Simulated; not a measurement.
A geometry optimisation was started from the structure below. [CH2]+, start shape: bent 150.

```xyz
3

C      0.0000     0.0000    -0.1793
H      1.0035     0.0000     0.0896
H     -1.0035     0.0000     0.0896
```
Charge +1, spin multiplicity 2.

Calculation: frozen-core MP2/cc-pVTZ, unrestricted as run.

After 5 energy evaluations the energy has fallen by 2.70 kcal/mol and the intended bonds are there, in a shape that is bent, 140°. The end point (C2v): minimum.

Final distances C1–H2 1.090 Å, C1–H3 1.090 Å; angles at C1 140°.

At the end point <S²> of the reference = 0.76. Bonds are judged by distance (1.2 times the sum of covalent radii, 1.32 for bridging hydrogen, 1.5 where pieces are held stiffly; atoms across a flat four-ring of two O, N, S or halogen bridges, and doubly bridged s-block atoms, are not joined).
